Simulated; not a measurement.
Species: Cm2+. Configuration: [Rn] 5f8.

All-electron calculation, Dirac Kohn-Sham, PBEsol, spin-unpolarised, spherical densities, point nucleus; open shells fill j = l - 1/2 first. Program: a radial shooting solver on a logarithmic mesh with Libxc functionals.

Energy parts (Ry):
total: -62716.8619
kinetic: 78977.0035
electron-nucleus: -163829.9193
Hartree: 23157.9983
exchange-correlation: -1021.9443

Orbitals (lengths in bohr, moments of r in powers of bohr; r(max) is where P^2 peaks):
| orbital | occ. | eigenvalue (Ry) | <r> | r(max) | <1/r> | small-component weight |
|---|---|---|---|---|---|---|
| 1s1/2 | 2 | -9452.725 | 0.01278 | 0.007487 | 133.3 | 1.41e-01 |
| 2s1/2 | 2 | -1795.078 | 0.05283 | 0.04539 | 34.00 | 3.36e-02 |
| 2p1/2 | 2 | -1732.691 | 0.04254 | 0.03201 | 33.85 | 3.37e-02 |
| 2p3/2 | 4 | -1384.141 | 0.05334 | 0.04149 | 23.94 | 2.79e-02 |
| 3s1/2 | 2 | -459.8739 | 0.1379 | 0.1285 | 12.29 | 1.16e-02 |
| 3p1/2 | 2 | -431.6344 | 0.1292 | 0.1186 | 12.17 | 1.15e-02 |
| 3p3/2 | 4 | -350.4178 | 0.1486 | 0.1374 | 9.544 | 9.84e-03 |
| 3d3/2 | 4 | -306.6974 | 0.1278 | 0.1052 | 9.450 | 9.74e-03 |
| 3d5/2 | 6 | -290.6450 | 0.1334 | 0.1102 | 8.945 | 9.33e-03 |
| 4s1/2 | 2 | -120.6725 | 0.2985 | 0.2853 | 5.271 | 4.28e-03 |
| 4p1/2 | 2 | -107.8184 | 0.2962 | 0.2809 | 5.152 | 4.17e-03 |
| 4p3/2 | 4 | -86.18285 | 0.3338 | 0.3168 | 4.249 | 3.52e-03 |
| 4d3/2 | 4 | -66.02906 | 0.3288 | 0.3038 | 4.074 | 3.30e-03 |
| 4d5/2 | 6 | -62.11407 | 0.3398 | 0.3139 | 3.897 | 3.15e-03 |
| 4f5/2 | 6 | -35.56660 | 0.3251 | 0.2642 | 3.646 | 2.81e-03 |
| 4f7/2 | 8 | -34.50962 | 0.3304 | 0.2686 | 3.580 | 2.74e-03 |
| 5s1/2 | 2 | -27.96648 | 0.6137 | 0.5860 | 2.369 | 1.44e-03 |
| 5p1/2 | 2 | -22.82125 | 0.6354 | 0.6005 | 2.254 | 1.33e-03 |
| 5p3/2 | 4 | -17.43067 | 0.7157 | 0.6734 | 1.913 | 1.10e-03 |
| 5d3/2 | 4 | -9.95472 | 0.7919 | 0.7198 | 1.691 | 8.89e-04 |
| 5d5/2 | 6 | -9.15438 | 0.8200 | 0.7432 | 1.621 | 8.37e-04 |
| 6s1/2 | 2 | -4.85626 | 1.360 | 1.241 | 0.9855 | 3.43e-04 |
| 6p1/2 | 2 | -3.36455 | 1.521 | 1.352 | 0.8698 | 2.71e-04 |
| 6p3/2 | 4 | -2.52613 | 1.777 | 1.562 | 0.7245 | 1.97e-04 |
| 5f5/2 | 6 | -1.26141 | 1.258 | 0.9200 | 1.073 | 3.98e-04 |
| 5f7/2 | 2 | -1.16546 | 1.304 | 0.9396 | 1.038 | 3.76e-04 |

The highest occupied level is 5f7/2 at -15.857 eV. The density falls to 0.001 e/bohr^3 at r = 3.67 bohr. For comparison, the ionisation energy in NIST's Atomic Spectra Database is 20.1 eV (semi-empirical). In exact Kohn-Sham theory the highest level is minus the ionisation energy, but local and semilocal functionals leave it too shallow, through self-interaction and a potential that decays too fast; potentials with the right tail come closer. Summed over all electrons, <r^2> = 55.46 bohr^2, which gives a Langevin (diamagnetic) susceptibility term of -43.9 x 10^-6 cm^3/mol.

Beside tabulated values, note that spin-unpolarised runs miss the spin-polarisation part of the exchange energy of open shells.

The run behind this needed 0.23 s (wall time) on one thread (processor not recorded).
